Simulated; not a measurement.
Ag2 (SMILES [Ag][Ag]), singlet, at a GFN2-xTB geometry (such geometries of metal compounds can be far from the true shape) (core potentials on Ag).

Input for the program:
Input:
```yaml
crystal:
  periodic: [false, false, false]
  atoms:
    - {symbol: Ag, position_ang: [-0.00000000, -0.00000000, -1.29645102]}
    - {symbol: Ag, position_ang: [0.00000000, 0.00000000, 1.29645102]}
basis:
  gaussian:
    orbitals: def2-QZVP.json
hamiltonian:
  xc: {name: SVWN5}
```
The basis file holds def2-QZVP in the JSON format of the Basis Set Exchange.

Task: What does this run give for the total energy, number of basis functions?

Result: 
```json
{
 "total_energy": "-293.5078 Eh",
 "number_of_basis_functions": "144"
}
```
